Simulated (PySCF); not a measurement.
Choosing a molecule for a target property.

Each SMILES stands for a single optimised conformer of the isolated species, non-relativistic unless stated; the electronic structure was computed with PySCF and density fitting.

The conformers computed, where there is a choice (atom-mapped SMILES and torsion angles):
- `[CH:1]#[C:2][C@@H:3]1[C:4](=[CH2:5])[C@H:6]1[CH:7]=[CH2:8]`: C4–C6–C7–C8 -149°
- `[CH3:1][CH2:2][CH:3]([NH2:4])[CH2:5][CH3:6]`: C1–C2–C3–N4 -63°, C2–C3–C5–C6 -175°, H–N4–C3–C2 62°, H–N4–C3–C2 -57°
- `[CH3:1][CH2:2][CH2:3][P:4]([CH3:5])([CH3:6])=[N:7][SiH3:8]`: C1–C2–C3–P4 170°, C2–C3–P4–C5 69°
- `[CH:1]#[C:2]/[C:3]([CH:4]=[CH2:5])=[CH:6]\[CH:7]=[CH2:8]`: C2–C3–C4–C5 0°, C3–C6–C7–C8 180°

Problem. Wanted: smallest rotational constant above 1 GHz (GFN2-xTB) and HOMO–LUMO gap below 7 eV (PBE0/pcSseg-1), at GFN2-xTB geometries. Which candidate meets both?
A. `C#C/C(C=C)=C\C=C`
B. `CCC(N)CC`
C. `CP(CCC)(=N[SiH3])C`
D. `C#C[C@@H]1C(=C)[C@H]1C=C`

Solution. D. Computed values:
```csv
species,smallest rotational constant,HOMO–LUMO gap
CP(CCC)(=N[SiH3])C,0.738 GHz,7.20 eV
C#C/C(C=C)=C\C=C,0.960 GHz,4.48 eV
C#C[C@@H]1C(=C)[C@H]1C=C,1.045 GHz,6.79 eV
CCC(N)CC,1.653 GHz,8.07 eV
```

Run times: 4 timed runs behind this (PBE0/pcSseg-1 NMR shielding; inputs of 16 to 24 atoms) needed 18 to 56 s of wall time each, on one thread of Arm Neoverse V1 (where recorded). Some hosts were shared with other jobs, which can slow a run.
